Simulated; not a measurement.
The numbers below are computed, except where a source is named.
Th79+, 11 electrons, occupied as [Ne] 3s1 (the NIST ground configuration). Code: a radial shooting solver on a logarithmic mesh with Libxc functionals. Model: Dirac Kohn-Sham, BLYP, spin-unpolarised, spherical densities, finite nucleus; Fermi nuclear charge, rms radius 5.7848 fm. Some entries of the table are withheld. Estimate them.

orbital  occ.  eigenvalue (Ry)  <r^2> (bohr^2)  r(max) (bohr)
1s1/2       2        -8647.579       0.0002782       0.008449
2s1/2       2        -2045.864             (1)        0.04985
2p1/2       2              (2)             (3)        0.03569
2p3/2       4              (4)             (5)        0.04419
3s1/2       1        -842.6995         0.02258            (6)

Answer. 
(1) 2s1/2 <r^2> (bohr^2): 0.004003
(2) 2p1/2 eigenvalue (Ry): -2001.868
(3) 2p1/2 <r^2> (bohr^2): 0.002756
(4) 2p3/2 eigenvalue (Ry): -1741.428
(5) 2p3/2 <r^2> (bohr^2): 0.003850
(6) 3s1/2 r(max) (bohr): 0.1343

The run behind this took 0.04 s (wall time) on one thread (processor not recorded).
